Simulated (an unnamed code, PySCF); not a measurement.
methyl chloride (CH₃Cl), singlet, geometry from GFN2-xTB. Base run: CASSCF(2,4)/6-31G (PySCF).

The PySCF input:
```python
from pyscf import gto, scf, mcscf
import numpy

mol = gto.M(
    atom='''
C    -0.00149191    0.04693566   -1.12182869
Cl    0.00086957   -0.02735682    0.65386656
H    -0.03217621    1.09066645   -1.41847283
H     0.90554001   -0.42739850   -1.48323349
H    -0.87919504   -0.47981606   -1.48305307
''',
    basis='6-31g',
    verbose=3,
)

mf = scf.RHF(mol)
mf.kernel()
mc = mcscf.CASSCF(mf, 4, 2)
mc.fix_spin_(ss=0.0)
mc.kernel()
occ = numpy.linalg.eigvalsh(mc.fcisolver.make_rdm1(mc.ci, mc.ncas, mc.nelecas))[::-1]
ss = mc.fcisolver.spin_square(mc.ci, mc.ncas, mc.nelecas)[0]
print('natural occupations', occ.round(4), ' <S^2>', round(ss, 4))
```

Programs used: unnamed code, PySCF; a row that names a program was run with it.

Variants of this job, named by their change:

```json
[
 {"change": "base", "ΔE vs base (mEh)": "0.000", "natural occupations": "1.98 0.02 0.00 0.00", "<S^2> of the state": "0.00", "outcome": "converged"},
 {"change": "active space = 6 electrons, 7 orbitals", "ΔE vs base (mEh)": "-46.693", "natural occupations": "1.98 1.98 1.97 0.03 0.02 0.02 0.00", "<S^2> of the state": "0.00", "outcome": "converged"},
 {"change": "active space = 8 electrons, 8 orbitals", "ΔE vs base (mEh)": "-68.029", "natural occupations": "1.98 1.98 1.98 1.97 0.03 0.02 0.02 0.02", "<S^2> of the state": "0.00", "outcome": "converged"},
 {"change": "orbitals = fixed (CASCI); correction = SC-NEVPT2", "ΔE vs base (mEh)": "-117.8", "natural occupations": "2.00 0.00 0.00 0.00", "<S^2> of the state": "0.00", "outcome": "converged"},
 {"change": "state_average = 2 states", "ΔE vs base (mEh)": "22.664", "natural occupations": "-", "<S^2> of the state": "-", "outcome": "converged"},
 {"change": "solver = newton", "ΔE vs base (mEh)": "0.000", "natural occupations": "1.98 0.02 0.00 0.00", "<S^2> of the state": "0.00", "outcome": "converged"},
 {"change": "active space = 4 electrons, 5 orbitals", "ΔE vs base (mEh)": "…", "natural occupations": "…", "<S^2> of the state": "0.00", "outcome": "converged"},
 {"change": "active space = 6 electrons, 6 orbitals", "ΔE vs base (mEh)": "-", "natural occupations": "-", "<S^2> of the state": "-", "outcome": "not converged"},
 {"change": "code = unnamed; correction = SC-NEVPT2, all electrons", "ΔE vs base (mEh)": "…", "natural occupations": "-", "<S^2> of the state": "-", "outcome": "converged"},
 {"change": "fix_spin_ = off", "ΔE vs base (mEh)": "0.000", "natural occupations": "1.98 0.02 0.00 0.00", "<S^2> of the state": "0.00", "outcome": "converged"},
 {"change": "orbitals = fixed (CASCI)", "ΔE vs base (mEh)": "…", "natural occupations": "2.00 0.00 0.00 0.00", "<S^2> of the state": "0.00", "outcome": "converged"}
]
```

Task: Fill in the missing entries.

Result: 
- active space = 4 electrons, 5 orbitals, ΔE vs base (mEh): -20.245
- active space = 4 electrons, 5 orbitals, natural occupations: 1.98 1.98 0.02 0.02 0.00
- code = unnamed; correction = SC-NEVPT2, all electrons, ΔE vs base (mEh): -122.9
- orbitals = fixed (CASCI), ΔE vs base (mEh): 19.145

Active orbitals are taken around the Fermi level unless the row says otherwise; CASSCF can end in different local minima, and two programs can end on different orbitals. State-averaged rows give the lowest state.
